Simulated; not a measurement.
Consider the substitution at a C–Si bond: `C[SiH2]C(=N)N` + `O[SiH](F)O[SiH2]F` → `CO[SiH](F)O[SiH2]F` + `N=C(N)[SiH3]`.

Gas-phase electronic energies from the program, PBE0-D4/def2-TZVP geometries. CBS: MP2 limit from def2 TZ/QZ plus the TZ coupled-cluster correction, frozen cores. Functionals use def2-TZVPP. B3LYP here is the variant with VWN-RPA as its local correlation; programs differ in this. One conformer a species, not always the lowest.

**Question.** Is it downhill or uphill in electronic energy at CCSD(T)/CBS, and by how much? (Best estimate.)

**Answer.** Computed: Uphill: ΔE = +105.3 kJ/mol.

**Question.** What do these levels give: r2SCAN-D4, PBE0-D4, B3LYP-D4, ωB97X-V, PBE, PBE0, B3LYP, MP2/def2-TZVPP, HF/def2-QZVPP, MP2/def2-QZVPP, SCS-MP2/def2-QZVPP, CCSD/CBS(def2)? (Best estimate.)

**Answer.** The program gave: r2SCAN-D4 104.9, PBE0-D4 103.8, B3LYP-D4 96.0, ωB97X-V 98.1, PBE 102.4, PBE0 104.6, B3LYP 96.9, MP2/def2-TZVPP 110.0, HF/def2-QZVPP 89.3, MP2/def2-QZVPP 111.6, SCS-MP2/def2-QZVPP 103.3, CCSD/CBS(def2) 104.3 kJ/mol.

Largest T1 diagnostic among the species: 0.014.

In def2-TZVPP, CCSD(T) changes the Hartree–Fock value by +12.5 kJ/mol (the triples alone add +0.9 kJ/mol) and MP2 changes it by +20.3 kJ/mol.

Wall-clock times of runs on species here: PBE0-D4/def2-TZVP vibrational analysis (2 runs), 2.1 to 4.4 min each. They ran on 2 to 4 threads of AMD EPYC 7B13 or Arm Neoverse N1. Shared hosts; development build.
